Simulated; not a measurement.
The gradient vanishes at this geometry of H8NSi3 (point group C2v).

```xyz
12

Si    -0.0003    -1.8678     0.0000
N      0.0000    -0.1436     0.0000
Si     1.6481     0.7496     0.0000
Si    -1.6478     0.7496     0.0000
H     -1.2685    -2.6284     0.0000
H      1.2679    -2.6286     0.0000
H      3.0313     1.4541     0.0000
H      0.8961     2.0544     0.0000
H      2.3173    -0.6241     0.0000
H     -3.0310     1.4544     0.0000
H     -0.8958     2.0545     0.0000
H     -2.3173    -0.6240     0.0000
```
Charge 0, spin multiplicity 2.

### Question
Is this stationary point a minimum or a saddle point for PBE/def2-TZVP, unrestricted? Give the evidence from the Hessian.

### Answer
Saddle of order 5, 1502i, 1062i, 531i, 255i, 181i cm⁻¹. Harmonic wavenumbers (cm⁻¹): 1502i, 1062i, 531i, 255i, 181i, 62 (the lowest ones). The lowest imaginary mode moves mainly H10, H7, H12, H9, H11. Stepping along it and relaxing lowers the energy by 135.1 kcal/mol: the bonds are kept (that point against this one: N–Si 1.75/1.76 against 1.72/1.87 Å; sorted bond angles differing by up to 67°), and the point group is then Cs (first-order saddle, 50i cm⁻¹). Further pushes lead 0.14 kcal/mol lower still, to a minimum (same bonds; C1). At the final point <S²> = 0.75. The drop is so large because the C2v point is entirely flat, with both SiH3 silicons held planar instead of tetrahedral.
